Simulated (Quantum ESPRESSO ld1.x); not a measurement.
The numbers below are computed, except where a source is named.
Task: The mean radii <r> (bohr) of the occupied orbitals of an atom or ion are listed with their occupations. Code: ld1.x of Quantum ESPRESSO 7.5. Model: scalar-relativistic Kohn-Sham, LDA (Slater exchange, VWN5 correlation), spin-polarised, spherical densities, point nucleus.

| orbital | occ. | <r> |
|---|---|---|
| 1s up | 1 | 0.01387 |
| 1s down | 1 | 0.01387 |
| 2s up | 1 | 0.05825 |
| 2s down | 1 | 0.05825 |
| 2p up | 3 | 0.05414 |
| 2p down | 3 | 0.05414 |
| 3s up | 1 | 0.1503 |
| 3s down | 1 | 0.1503 |
| 3p up | 3 | 0.1543 |
| 3p down | 3 | 0.1543 |
| 3d up | 5 | 0.1403 |
| 3d down | 5 | 0.1403 |
| 4s up | 1 | 0.3259 |
| 4s down | 1 | 0.3259 |
| 4p up | 3 | 0.3508 |
| 4p down | 3 | 0.3508 |
| 4d up | 5 | 0.3643 |
| 4d down | 5 | 0.3643 |
| 4f up | 7 | 0.3620 |
| 4f down | 7 | 0.3619 |
| 5s up | 1 | 0.6798 |
| 5s down | 1 | 0.6797 |
| 5p up | 3 | 0.7642 |
| 5p down | 3 | 0.7636 |
| 5d up | 5 | 0.8937 |
| 5d down | 5 | 0.8914 |
| 6s up | 1 | 1.418 |
| 6s down | 1 | 1.414 |
| 6p up | 3 | 1.642 |
| 6p down | 1 | 1.643 |

Name the element and its charge. Open shells, if any, are filled with parallel spins first.

Result: Z = 91, protactinium, charge +7: Pa7+ in [Hg] 6p4. The 1s radius gives Z: for a bare nucleus <r> = (2 gamma + 1)/(2Z) with gamma = sqrt(1 - (Z/c)^2), 0.01371 bohr for Z = 91, and screening makes it slightly larger (0.01387 here). The occupations add up to 84, and the charge is Z minus that.

Timing: the calculation behind this took 0.9 s on one thread (processor not recorded).
